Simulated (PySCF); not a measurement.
Point-charge models of `C=C[C@H]1C[C@@H]2[C@H](C1)[C@]2(F)C#N` against its computed dipole.

Coordinates (GFN2-xTB, Å) and charges (e) from the PBE0/pcSseg-1 density (PySCF):

```tsv
atom	x	y	z	Mulliken	IAO	Hirshfeld	ESP-fitted
C1	3.151	-0.421	0.099	-0.1293	-0.3222	-0.1057	-0.4345
C2	1.847	-0.617	0.061	-0.1667	-0.1328	-0.0376	-0.2437
C3	0.832	0.470	-0.103	-0.3153	-0.1105	-0.0191	+0.2272
C4	-0.033	0.263	-1.370	-0.0670	-0.2702	-0.0655	-0.2916
C5	-1.435	0.696	-0.990	-0.2009	-0.1379	-0.0368	-0.1125
C6	-1.507	0.855	0.497	-0.2011	-0.1379	-0.0368	-0.1197
C7	-0.152	0.525	1.091	-0.0671	-0.2703	-0.0654	-0.2700
C8	-2.245	-0.284	-0.171	+0.2953	+0.2511	+0.1000	+0.0735
F9	-3.610	-0.156	-0.251	-0.2927	-0.2903	-0.0943	-0.1888
C10	-1.819	-1.632	-0.007	+0.0846	+0.1253	+0.0857	+0.4498
N11	-1.449	-2.707	0.127	-0.2417	-0.2223	-0.1940	-0.4676
H12	3.847	-1.234	0.219	+0.1171	+0.1537	+0.0474	+0.1910
H13	3.581	0.564	0.013	+0.1056	+0.1423	+0.0427	+0.1760
H14	1.435	-1.614	0.150	+0.1204	+0.1477	+0.0429	+0.1903
H15	1.345	1.433	-0.181	+0.1192	+0.1338	+0.0404	+0.0612
H16	-0.013	-0.785	-1.677	+0.1432	+0.1462	+0.0377	+0.1120
H17	0.343	0.860	-2.200	+0.1408	+0.1551	+0.0500	+0.1230
H18	-1.991	1.335	-1.660	+0.1357	+0.1691	+0.0605	+0.1502
H19	-2.118	1.614	0.963	+0.1357	+0.1690	+0.0604	+0.1516
H20	0.150	1.287	1.809	+0.1408	+0.1551	+0.0500	+0.1175
H21	-0.171	-0.435	1.612	+0.1432	+0.1462	+0.0377	+0.1051
```

Task: What dipole does each set of charges give (1 e·Å = 4.803 D), and what does the density give?

Result: The full density gives (1.30, 3.81, -0.35) D, 4.04 D in size; dipole vectors point from the negative to the positive end.

| scheme | μx | μy | μz | size (D) | share of the full size (%) | angle to the full dipole (°) |
| --- | --- | --- | --- | --- | --- | --- |
| Mulliken | 4.15 | 2.60 | -0.08 | 4.89 | 121 | 39 |
| IAO | 2.54 | 2.91 | -0.19 | 3.87 | 96 | 22 |
| Hirshfeld | 0.79 | 2.48 | -0.23 | 2.61 | 65 | 1 |
| ESP-fitted | 1.34 | 3.81 | -0.34 | 4.05 | 100 | 1 |

Task: Which set comes closest?

Result: Length of the difference vector: ESP-fitted 0.04 D, Hirshfeld 1.43 D, IAO 1.54 D, Mulliken 3.11 D. Closest: ESP-fitted. ESP charges are fitted to the potential around the molecule, whose slowest-falling term is the dipole's. 

Task: What is left for the Hirshfeld atoms' own dipoles?

Result: The Hirshfeld atoms' densities add up to the full density, so μ = Σ q r + Σ (atomic dipoles). The atomic dipoles sum to (1.30, 3.81, -0.35) − (0.79, 2.48, -0.23) = (0.51, 1.33, -0.12) D, 1.43 D in size.

Task: With the origin at the mean of the coordinates, (0.000, 0.001, -0.094) Å, which are the largest single terms, by size, of the Mulliken dipole along the direction of the full one?

Result: N11 +3.53, F9 +1.82, C8 -1.39, C3 -1.08, H15 +1.02 D; all 21 atoms together +3.79 D. The single terms depend on the origin, their sum doesn't.

Task: Give the size of the full dipole in other units.

Result: 4.04 D = 1.590 au = 0.841 e·Å = 13.48 × 10⁻³⁰ C·m.

Isolated species at its GFN2-xTB geometry (one conformer only).

Cost: the PBE0/pcSseg-1 NMR shielding run behind this (21 atoms in its input) took 76 s of wall time on one thread of Intel Xeon Platinum 8375C, with a peak memory of 1.1 GiB. The host was shared, so the time is rough.
